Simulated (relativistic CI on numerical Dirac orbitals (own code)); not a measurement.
Fr: q coefficients and field-shift factors

Calculated at this level of theory: Dirac-Coulomb-Breit CI, separate exchange-only KLI orbitals for each configuration, valence Slater integrals scaled by 0.85, P86 correlation energy added to each configuration, derivatives by finite differences, QED left out (own radial code, finite nucleus).

CI space (outside the closed core [Rn]): 7s, 7p, 8p, 7d, 6d, 8s, 8d, 6f. Levels of other configurations are missing.

With x = (α/α₀)² − 1 an excitation energy changes as ω = ω₀ + qx; K = 2q/ω₀ is the relative enhancement. Terms are leading LS components, so labels can repeat. The field-shift factor is F = δν/δ⟨r²⟩ for the transition from the lowest level.

Lowest level 7s 2S_1/2.

```csv
Level,ω₀ (cm⁻¹),q (cm⁻¹),K,F (GHz/fm²)
7p 2P°_1/2,11200.5,4245,0.758,-19.2
7p 2P°_3/2,12343.2,5819,0.943,-20
6d 2D_5/2,15810.2,7125,0.901,-20.6
6d 2D_3/2,16120.0,7518,0.933,-20.9
8s 2S_1/2,18448.6,4198,0.455,-14.4
8p 2P°_1/2,22078.4,5254,0.476,-19.5
8p 2P°_3/2,22446.0,5739,0.511,-19.7
7d 2D_5/2,23303.9,6447,0.553,-20.2
7d 2D_3/2,23441.2,6672,0.569,-20.3
8d 2D_5/2,26663.0,6154,0.462,-20
8d 2D_3/2,26847.9,6374,0.475,-20
6f 2F°_7/2,27299.5,5705,0.418,-19.6
6f 2F°_5/2,27302.1,5706,0.418,-19.6
```

Correlation outside the listed configurations is missing or only estimated: errors of thousands of cm⁻¹ between configurations and terms are usual at this charge. Rates and lifetimes follow the computed energies and can be off by large factors. The fine structure of a lone outer electron comes out too small, for d and f at times inverted, and misplaced configurations move strength between like terms.
